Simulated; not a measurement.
Results of a calculation; reference values are marked as such.
Kinetic energies: the exact non-interacting value of the Kohn-Sham orbitals and orbital-free approximations, in hartree. Species: Yb2+ [Xe] 4f14; Ca [Ar] 4s2; Ac+ [Rn] 7s2; Cd2+ [Kr] 4d10; I2+ [Kr] 4d10 5s2 5p3. Code: a radial shooting solver on a logarithmic mesh with Libxc functionals. Model: non-relativistic Kohn-Sham, PBE, spin-polarised, spherical densities, point nucleus. Every spin shell is full or empty, so the densities are truly spherical. Functionals are evaluated on that one density, not self-consistently.

| functional | Yb2+ | Ca | Ac+ | Cd2+ | I2+ |
|---|---|---|---|---|---|
| exact | 13391.0 | 676.672 | 23720.9 | 5463.91 | 6916.48 |
| Thomas-Fermi | 12736 | 629.68 | 22666 | 5171.5 | 6556.1 |
| TF + vW | 17702 | 1013.1 | 30768 | 7473.2 | 9376.9 |
| TF + vW/9 | 13288 | 672.28 | 23567 | 5427.3 | 6869.5 |
| TF + vW/5 | 13729 | 706.36 | 24287 | 5631.9 | 7120.3 |
| APBEK | 13388 | 678.04 | 23735 | 5471.2 | 6924.2 |
| Perdew 92 | 13289 | 672.37 | 23568 | 5427.8 | 6870.1 |
| Thakkar | 13283 | 675.28 | 23533 | 5433.9 | 6875.2 |
| PG1 | 15135 | 828.40 | 26547 | 6302.0 | 7935.1 |

Run times: 5 timed runs behind this took 0.16 to 0.34 s of wall time each (median 0.24 s), on one thread (processor not recorded).
